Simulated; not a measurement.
```yaml
crystal:
  periodic: [false, false, false]
  atoms:
    - {symbol: O, position_ang: [5.339943, 1.086067, -0.214333]}
    - {symbol: C, position_ang: [4.827594, 0.009686, -0.426133]}
    - {symbol: C, position_ang: [3.364949, -0.221590, -0.494592]}
    - {symbol: C, position_ang: [2.476604, 0.849796, -0.304423]}
    - {symbol: C, position_ang: [1.103219, 0.631314, -0.356685]}
    - {symbol: C, position_ang: [0.599954, -0.659335, -0.614999]}
    - {symbol: C, position_ang: [-0.867256, -0.943384, -0.770036]}
    - {symbol: O, position_ang: [-1.231820, -1.824983, -1.532833]}
    - {symbol: C, position_ang: [-1.867533, -0.145815, 0.004239]}
    - {symbol: C, position_ang: [-1.582200, 0.430575, 1.255040]}
    - {symbol: C, position_ang: [-2.582606, 1.098765, 1.964976]}
    - {symbol: C, position_ang: [-3.868480, 1.208738, 1.427173]}
    - {symbol: C, position_ang: [-4.161965, 0.629941, 0.185837]}
    - {symbol: C, position_ang: [-3.171857, -0.055495, -0.514442]}
    - {symbol: C, position_ang: [1.493355, -1.721889, -0.836650]}
    - {symbol: C, position_ang: [2.866239, -1.507229, -0.761208]}
    - {symbol: H, position_ang: [5.450333, -0.911736, -0.590028]}
    - {symbol: H, position_ang: [2.894208, 1.843735, -0.119667]}
    - {symbol: H, position_ang: [0.411154, 1.467415, -0.224958]}
    - {symbol: H, position_ang: [-0.583523, 0.330073, 1.688811]}
    - {symbol: H, position_ang: [-2.358133, 1.531916, 2.943883]}
    - {symbol: H, position_ang: [-4.648211, 1.740673, 1.980245]}
    - {symbol: H, position_ang: [-5.170383, 0.710418, -0.230402]}
    - {symbol: H, position_ang: [-3.381300, -0.535853, -1.473966]}
    - {symbol: H, position_ang: [1.080382, -2.706925, -1.068961]}
    - {symbol: H, position_ang: [3.567343, -2.334867, -0.915869]}
basis:
  gaussian: {orbitals: def2-mTZVP}
hamiltonian: {xc: {name: PBE0-DH}}
scf: {omitted_lower_state_checks: [starts]}
```

```sh
$ dft run in.yaml --threads 4 --pin off --events-out ev --progress --plain --max-ram 9574MiB
```

Shortened log:

```
Functional definition: PBE0-DH
3234 factors; integrals over basis functions are off by at most 1.3e-3 eV
mean field evaluation 1: about -18735.6623 eV, gradient 7.3e1 eV
mean field evaluation 2: about -18735.9702 eV, gradient 7.3e1 eV
mean field evaluation 4: about -18746.7265 eV, gradient 1.7e1 eV
mean field evaluation 8: about -18747.2634 eV, gradient 1.2e0 eV
mean field evaluation 16: about -18747.2666 eV, gradient 5.7e-4 eV
mean field -18747.26660507 eV, -688.9493403827 hartree, gradient 8.8e-6 eV, S^2 0.000000; 0 other end points of the search recorded, 0 dependent functions left out
16 core orbitals not correlated: weight in the atoms' cores, before any rotation towards them, 1.000 or more for the frozen orbitals, at most 0.000 for the correlated occupied ones
reference -18747.26663660 eV, -688.9493415415 hartree; 39, 39 occupied and 289, 289 virtual orbitals, 3234 factors
second order -75.97504597 eV of doubles, -0.00000000 eV of singles
Total energy: -18756.76351735 eV, -689.2983454717 hartree
Checks for a lower state left out: starts
```

Hardware: 4 threads of Arm Neoverse V1 on a shared host. Wall time 41 s, peak host memory 2 GiB.

Correlated methods freeze 16 core orbitals.
